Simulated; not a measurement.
`ClC1([TeH])CO1` + `N[AsH2]` → `N[AsH][TeH]` + `ClC1CO1` at 600 K and 1 bar (ligand exchange at a Te–C bond).

Computed with an electronic-structure code on PBE0-D4/def2-TZVP structures; ΔE is electronic, products minus reactants. CBS: MP2 limit from def2 TZ/QZ plus the TZ coupled-cluster correction, frozen cores. def2 core potentials past Kr. For As, Te outer-core shells are correlated without core-valence functions, which leaves a few kJ/mol of doubt a bond. Scalar relativity is left out up to krypton. One conformer a species, not always the lowest.

```tsv
species	CCSD(T)/CBS energy (Eh)	H − E (kJ/mol)	S (J/(mol·K))
`ClC1([TeH])CO1`	-880.51700	169.3	420.6
`N[AsH2]`	-2292.09958	143.7	315.6
`N[AsH][TeH]`	-2559.85306	157.0	403.0
`ClC1CO1`	-612.80515	164.8	333.0
```

H − E and S are ideal-gas, rigid-rotor, harmonic terms from PBE0-D4/def2-TZVP, for one conformer and one mirror image of each species. 1 Eh = 2625.50 kJ/mol, R = 8.31446 J/(mol·K).

Q: By hand: ΔE, ΔH, ΔS and ΔG.

A: ΔE = (-2559.85306) + (-612.80515) − (-880.51700) − (-2292.09958) = -0.04163 Eh = -109.3 kJ/mol. Δ(H − E) = 157.0 + 164.8 − 169.3 − 143.7 = 8.8, so ΔH = -100.5 kJ/mol. ΔS = 403.0 + 333.0 − 420.6 − 315.6 = -0.2 J/(mol·K). ΔG = -100.5 − 600 × (-0.2)/1000 = -100.4 kJ/mol.

Q: By hand: the equilibrium constant, and the temperature at which ΔG would vanish if ΔH and ΔS stayed fixed.

A: log₁₀ K = −ΔG/(RT ln 10) = 8.7. ΔG = 0 at ΔH/ΔS = 502500 K, far beyond where these terms or the molecules hold.

The number of gas molecules stays the same, so ΔS is small and ΔH decides. A doubt of 5 kJ/mol in ΔE shifts log₁₀ K by 0.4 here. Other conformers and mirror images would add mixing entropy, several J/(mol·K) or more a flexible species. These are equilibria of isolated gas molecules and say nothing of rates. Largest T1 diagnostic: 0.012 (customary marks: 0.02 for closed shells, 0.045 for open ones).

Wall-clock times of runs on species here (6 to 8 atoms): PBE0-D4/def2-TZVP relaxation (4 runs), 11 to 47 s each; PBE0-D4/def2-TZVP vibrational analysis (4 runs), 45 s to 2.2 min each. They ran on 2 to 4 threads of Arm Neoverse V1 or Intel Xeon Platinum 8375C (where recorded). Some hosts were shared with other jobs. The program was a development build.
